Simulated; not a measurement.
`B[Se][AlH][CH3]` + `C[SiH2][Te][SiH3]` → `[CH3][AlH][Te][SiH3]` + `B[Se][SiH2]C`  (redistribution)

Computed with an electronic-structure code on PBE0-D4/def2-TZVP structures; ΔE is electronic, products minus reactants. CCSD(T)/CBS adds triple-zeta CCSD(T) − MP2 to the extrapolated MP2 energy (def2 sets, frozen cores). Functionals use def2-TZVPP. Elements past krypton have def2 core potentials. For Se, Te outer-core shells are correlated without core-valence functions, which leaves a few kJ/mol of doubt a bond. Scalar relativity is left out up to krypton. Each species was taken in one conformer, which may not be the lowest. Close contacts that the SMILES don't draw, and that count in the energies: H···Al 1.94 Å in `B[Se][AlH][CH3]`.

| level | ΔE (kJ/mol) | difference from CCSD(T)/CBS |
| --- | --- | --- |
| r2SCAN-D4 | 6.8 | 2.8 |
| ωB97X-V | -0.7 | -4.7 |
| PBE | 7.3 | 3.3 |
| r2SCAN | 6.6 | 2.6 |
| PBE0 | 4.5 | 0.5 |
| MP2/def2-TZVPP | 2.1 | -1.9 |
| MP2/def2-QZVPP | 4.5 | 0.5 |
| SCS-MP2/def2-QZVPP | -0.5 | -4.5 |
| HF/CBS(def2) | -24.5 | -28.5 |
| CCSD/CBS(def2) | 0.0 | -4.0 |
| CCSD(T)/CBS | 4.0 | 0 |

Largest T1 diagnostic among the species: 0.014.

In def2-TZVPP, CCSD(T) changes the Hartree–Fock value by +26.1 kJ/mol (the triples alone add +4.0 kJ/mol) and MP2 changes it by +27.7 kJ/mol.

CCSD(T)/CBS has its own doubt, a few kJ/mol and more with outer-core shells, so smaller differences from it don't rank the levels.

Wall times of runs on species here (10 to 12 atoms): PBE0-D4/def2-TZVPP single point (4 runs), 2.5 to 5.5 s each; wB97X-V/def2-TZVPP single point (4 runs), 7 to 12 s each; PBE0-D4/def2-TZVP relaxation (4 runs), 31 s to 1.8 min each; CCSD(T)/def2-TZVPP single point (4 runs), 1.8 to 4.3 min each. They ran on 4 threads of Arm Neoverse V1 or Arm Neoverse V2 (where recorded). Some hosts were shared, so the times are rough. The program was a development build.
